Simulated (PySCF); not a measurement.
An EPR job, as run on `COc1c[c]co1` [radical].

Computed with UKS B3LYP, pcH-1 on C H O, non-relativistic, mean-field spin-orbit, GIAO in PySCF 2.14.0.

Input of the driver that calls PySCF (job settings, then Cartesian coordinates in Å):

```
{"job": {"kind": "epr", "basis": "pcH-1"}, "charge": 0, "multiplicity": 2}
C     -1.9825    -0.2545    -0.3337
O     -1.1015     0.8152    -0.0460
C      0.1768     0.4714     0.1731
C      1.2330     1.2867     0.4745
C      2.3133     0.3918     0.5936
C      1.8905    -0.8647     0.3708
O      0.5442    -0.8237     0.1047
H     -2.0198    -0.9670     0.4949
H     -2.9599     0.2001    -0.4772
H     -1.6778    -0.7812    -1.2421
H      1.2212     2.3475     0.5888
H      2.3637    -1.8223     0.3608
```

The self-consistent field part of the output:

```
UKS, coarse grid
  cycle   1  E = -343.67407498  |g| = 5.84e-01
  cycle   2  E = -343.29615396  |g| = 1.07e+00
  cycle   3  E = -343.84639970  |g| = 1.99e-01
  cycle   4  E = -343.85537653  |g| = 1.35e-01
  cycle   5  E = -343.86459793  |g| = 3.42e-02
  cycle   6  E = -343.86503499  |g| = 1.92e-02
  cycle   7  E = -343.86525348  |g| = 7.25e-03
  cycle   8  E = -343.86529732  |g| = 4.37e-03
  cycle   9  E = -343.86531950  |g| = 2.17e-03
  cycle  10  E = -343.86533027  |g| = 1.22e-03
  cycle  11  E = -343.86533193  |g| = 4.11e-04
UKS, final grid
  cycle   1  E = -343.86534175  |g| = 5.12e-04
  cycle   2  E = -343.86534167  |g| = 8.07e-04
  cycle   3  E = -343.86534192  |g| = 8.78e-05
  cycle   4  E = -343.86534194  |g| = 7.79e-05
  cycle   5  E = -343.86534196  |g| = 4.45e-05
  cycle   6  E = -343.86534196  |g| = 1.12e-05
E = -343.86534196 Eh   <S^2> = 0.7572 (exact 0.7500)
```

Q: What follows in the output?

A: 
```
g shifts (ppm)      1          2          3
  rmc          -174       -174       -174
  gc             38         13        -22
  oz_so       -1071         85        559
  total       -1207        -76        363
hyperfine (MHz)  atom isotope    a_iso     a_fc   dipolar eigenvalues
    0   13C       4.10       4.10     -0.51     -0.48      0.99
    1   17O      -7.06      -7.06     -0.93     -0.34      1.27
    2   13C      71.08      71.08     -3.25     -0.70      3.96
    3   13C      36.67      36.67     -9.90     -3.37     13.27
    4   13C     516.86     516.86    -77.37    -60.32    137.70
    5   13C      72.24      72.24    -17.78     -0.24     18.02
    6   17O     -10.03     -10.03    -21.48      8.49     13.00
    7    1H       0.31       0.31     -1.02     -0.75      1.77
    8    1H       2.65       2.65     -0.63     -0.49      1.13
    9    1H       0.29       0.29     -1.02     -0.75      1.77
   10    1H      20.99      20.99     -6.24     -5.27     11.51
   11    1H      11.39      11.39     -5.79     -4.05      9.84
```

Atoms in this output count from 0. The g shifts stand along the tensor's principal axes 1 to 3: rmc is the relativistic mass correction, gc the gauge correction, oz_so the orbital-Zeeman/spin–orbit term. a_fc is the Fermi-contact part of a_iso, which also holds a spin–orbit part where one was computed. The run used 225 basis functions and 17 SCF iterations in all.

Time: 33 s (grids of density and orbitals included); peak memory 0.87 GiB. Hardware: one thread of an Arm Neoverse V2, shared host with 96 logical CPUs at a one-minute load of 36.

Q: Where does the spin sit (Mulliken spin populations, atoms from 0)?

A: 4 C +1.02, 5 C -0.08, 2 C +0.04, 3 C -0.04, 6 O +0.04, 10 H +0.01, 11 H +0.01. Over all atoms they add up to 1.

The structure is a single GFN2-xTB conformer in the gas phase; no vibrational or solvent corrections.
Labels such as C1 count atoms from 1, the log's own numbers from 0.
